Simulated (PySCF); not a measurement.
Input of a run on `Cn1cccc1O[SiH3]`: the job's settings, then the atoms in Å.
```
{"job": {"kind": "uv", "xc": "wB97X-D", "basis": "def2-SVPD", "solvent": "water", "nstates": 6, "ntriplets": 0}, "charge": 0, "multiplicity": 1}
C     -1.877438    -1.233857    -0.606043
N     -1.430046     0.092998    -0.278192
C     -2.208026     1.227636    -0.209891
C     -1.414897     2.271403     0.204002
C     -0.099092     1.761612     0.404688
C     -0.157969     0.416782     0.097920
O      0.768423    -0.559248     0.105788
Si     2.372273    -0.344472     0.563686
H     -1.045949    -1.802114    -1.042114
H     -2.239094    -1.776220     0.283298
H     -2.692075    -1.176691    -1.340482
H     -3.263717     1.190587    -0.468055
H     -1.737839     3.301030     0.343363
H      0.782649     2.313172     0.725299
H      2.443025     0.135571     1.974630
H      2.991709    -1.687919     0.426446
H      3.038993     0.644393    -0.332891
```

Method: TDDFT wB97X-D/def2-SVPD, vertical, IEF-PCM water (non-equilibrium linear response), core orbitals frozen in the response (PySCF, density fitting); geometry PBE0-D3(BJ)/def2-SVP, gas phase, not relaxed in the solvent; ε = 78.36, cavity from Bondi-type radii × 1.2. The static polarisability takes the continuum's full static response.

Question: Give the output.

Answer: 
```
coarse grid: 14784 points
cycle   1  E = -614.8329382135  dE =  1.464e+00  |g| = 6.215e-01  |ddm| = 7.262e+00
cycle   2  E = -614.8355563944  dE = -2.618e-03  |g| = 6.676e-01  |ddm| = 1.817e+00
cycle   3  E = -614.9161715917  dE = -8.062e-02  |g| = 7.010e-02  |ddm| = 8.134e-01
cycle   4  E = -614.9170738371  dE = -9.022e-04  |g| = 3.448e-02  |ddm| = 2.101e-01
cycle   5  E = -614.9173622709  dE = -2.884e-04  |g| = 6.428e-03  |ddm| = 9.717e-02
cycle   6  E = -614.9173730268  dE = -1.076e-05  |g| = 1.693e-03  |ddm| = 2.457e-02
cycle   7  E = -614.9173740018  dE = -9.749e-07  |g| = 7.132e-04  |ddm| = 6.858e-03
final grid: 138520 points
cycle   8  E = -615.0065303435  dE = -9.810e-05  |g| = 6.083e-03  |ddm| = 1.814e-01
cycle   9  E = -615.0065312807  dE = -9.372e-07  |g| = 6.211e-03  |ddm| = 2.716e-02
cycle  10  E = -615.0065386195  dE = -7.339e-06  |g| = 5.936e-04  |ddm| = 8.012e-03
cycle  11  E = -615.0065387105  dE = -9.102e-08  |g| = 3.493e-04  |ddm| = 2.015e-03
cycle  12  E = -615.0065387418  dE = -3.125e-08  |g| = 6.994e-05  |ddm| = 1.046e-03
cycle  13  E = -615.0065387438  dE = -2.017e-09  |g| = 2.114e-05  |ddm| = 2.974e-04
cycle  14  E = -615.0065387440  dE = -2.156e-10  |g| = 1.188e-05  |ddm| = 1.091e-04
converged SCF energy = -615.0065387440

Static polarisability (au): isotropic 129.869, principal 100.170 141.385 148.051

Singlet excitations
state   eV       nm        f      main configurations
  1   5.4804    226.2   0.00059   H->L 0.87
  2   6.0584    204.6   0.25545   H->L+2 0.88
  3   6.2452    198.5   0.01727   H->L+3 0.37, H->L+1 0.36
  4   6.6212    187.3   0.01219   H->L+7 0.44, H-1->L+2 0.29, H->L+4 0.10
  5   6.6940    185.2   0.01507   H->L+4 0.54, H->L+7 0.09, H->L+3 0.09
  6   6.7908    182.6   0.06048   H->L+1 0.24, H->L+3 0.20, H-1->L 0.15
```

The cycles run first on a coarse grid and then on the final one, and are numbered through; the first dE on the final grid is taken against the last density's energy on that grid. Energies include the polarisation term of the continuum.

Question: The same input without solvent ends at -615.000016 Eh. What does the continuum change?

Answer: The energy falls by 0.006523 Eh, 4.09 kcal/mol; the polarisation term alone is -4.75 kcal/mol. HOMO -7.37 → -7.57 eV, LUMO 1.78 → 1.87 eV, dipole 1.49 → 2.00 D. The SCF took 14 cycles in the solvent and 14 in the gas phase.

The run took about 2 min of CPU time (one thread, shared machine). This is the whole response run at wB97X-D/def2-SVPD in water, SCF included.

The values belong to the conformer `[CH3:1][n:2]1[cH:3][cH:4][cH:5][c:6]1[O:7][SiH3:8]`: C5–C6–O7–Si8 1°.

The pairwise dispersion term of wB97X-D wasn't added to the energies; at a given geometry it leaves orbitals and properties as they are.
